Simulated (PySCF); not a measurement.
CH4NO, doublet, at a GFN2-xTB geometry of the parent state (a state made from the parent by changing its charge; the spin is typed, not shown lowest); B3LYP/6-31G** (PySCF).

Here is a job for PySCF.
```python
from pyscf import gto, scf, dft

mol = gto.Mole()
mol.atom = '''
    N    -1.07973113    0.24380716    0.15769898
    C     0.40675026    0.24389944   -0.26491881
    O     1.09476993   -0.62780535    0.07307325
    H    -1.30225326    1.08418749    0.71279708
    H    -1.69531096    0.23783329   -0.66989687
    H    -1.26948531   -0.59863573    0.72730400
    H     0.62650641    1.12901100   -0.86917020
'''
mol.basis = '6-31g**'
mol.spin = 1
mol.verbose = 4
mol.build()

mf = dft.UKS(mol)
mf.xc = 'b3lyp'
mf.kernel()
```

### Question
What does PySCF print? Leave out banner, timings and long lists.

### Answer

```
PySCF version 2.14.0

[INPUT] verbose = 4
[INPUT] num. atoms = 7
[INPUT] num. electrons = 25
[INPUT] charge = 0
[INPUT] spin (= nelec alpha-beta = 2S) = 1
[INPUT] symmetry False subgroup None
[INPUT] Mole.unit = angstrom
[INPUT] Symbol           X                Y                Z      unit          X                Y                Z       unit  Magmom
[INPUT]  1 N     -1.079731130000   0.243807160000   0.157698980000 AA   -2.040396123867   0.460728759608   0.298007882323 Bohr   0.0
[INPUT]  2 C      0.406750260000   0.243899440000  -0.264918810000 AA    0.768646592496   0.460903143535  -0.500623996146 Bohr   0.0
[INPUT]  3 O      1.094769930000  -0.627805350000   0.073073250000 AA    2.068815337109  -1.186380171037   0.138088429532 Bohr   0.0
[INPUT]  4 H     -1.302253260000   1.084187490000   0.712797080000 AA   -2.460902006222   2.048817423780   1.346991263590 Bohr   0.0
[INPUT]  5 H     -1.695310960000   0.237833290000  -0.669896870000 AA   -3.203673410373   0.449439781404  -1.265921616003 Bohr   0.0
[INPUT]  6 H     -1.269485310000  -0.598635730000   0.727304000000 AA   -2.398979555059  -1.131257578079   1.374405369301 Bohr   0.0
[INPUT]  7 H      0.626506410000   1.129011000000  -0.869170200000 AA    1.183925530184   2.133521581621  -1.642493633633 Bohr   0.0

nuclear repulsion = 76.879702289588
number of shells = 30
number of NR pGTOs = 109
number of NR cGTOs = 62
basis = 6-31g**
ecp = {}

******** <class 'pyscf.dft.uks.UKS'> ********
method = UKS
initial guess = minao
damping factor = 0
level_shift factor = 0
DIIS = <class 'pyscf.scf.diis.CDIIS'>
diis_start_cycle = 1
diis_space = 8
diis_damp = 0
SCF conv_tol = 1e-09
SCF conv_tol_grad = None
SCF max_cycles = 50
direct_scf = True
direct_scf_tol = 1e-13
number electrons alpha = 13  beta = 12
XC library pyscf.dft.libxc version 7.1.2
    S. Lehtola, C. Steigemann, M. J. T. Oliveira, and M. A. L. Marques,  SoftwareX 7, 1–5 (2018)
XC functionals = b3lyp
    P. J. Stephens, F. J. Devlin, C. F. Chabalowski, and M. J. Frisch,  J. Phys. Chem. 98, 11623 (1994)
radial grids:
    Treutler-Ahlrichs [JCP 102, 346 (1995); DOI:10.1063/1.469408] (M4) radial grids

becke partition: Becke, JCP 88, 2547 (1988); DOI:10.1063/1.454033
pruning grids: <function nwchem_prune>
grids dens level: 3
symmetrized grids: False
atomic radii adjust function: <function treutler_atomic_radii_adjust>
small_rho_cutoff = 0
Set gradient conv threshold to 3.16228e-05
tot grids = 81336
init E= -170.799189329087

cycle= 1 E= -170.173780177173  delta_E= 0.625  |g|= 0.638  |ddm|= 1.81
cycle= 2 E= -168.441137005749  delta_E= 1.73  |g|= 1.83  |ddm|= 6.44
cycle= 3 E= -170.341816114454  delta_E= -1.9  |g|= 0.15  |ddm|= 6.24
cycle= 4 E= -170.349381802241  delta_E= -0.00757  |g|= 0.12  |ddm|= 0.305
cycle= 5 E= -170.355393943607  delta_E= -0.00601  |g|= 0.0167  |ddm|= 0.0972
cycle= 6 E= -170.35554149788  delta_E= -0.000148  |g|= 0.00466  |ddm|= 0.0246
cycle= 7 E= -170.355558232177  delta_E= -1.67e-05  |g|= 0.00216  |ddm|= 0.0138
cycle= 8 E= -170.355561318228  delta_E= -3.09e-06  |g|= 0.000938  |ddm|= 0.00389
cycle= 9 E= -170.355561842072  delta_E= -5.24e-07  |g|= 0.000162  |ddm|= 0.00215
cycle= 10 E= -170.35556186716  delta_E= -2.51e-08  |g|= 4.46e-05  |ddm|= 0.000455
cycle= 11 E= -170.355561869541  delta_E= -2.38e-09  |g|= 1.07e-05  |ddm|= 0.000186
cycle= 12 E= -170.355561869643  delta_E= -1.02e-10  |g|= 7.2e-06  |ddm|= 3.38e-05
Extra cycle  E= -170.355561869611  delta_E= 3.17e-11  |g|= 1.24e-05  |ddm|= 2.06e-05
converged SCF energy = -170.355561869611  <S^2> = 0.75301736  2S+1 = 2.0030151
```
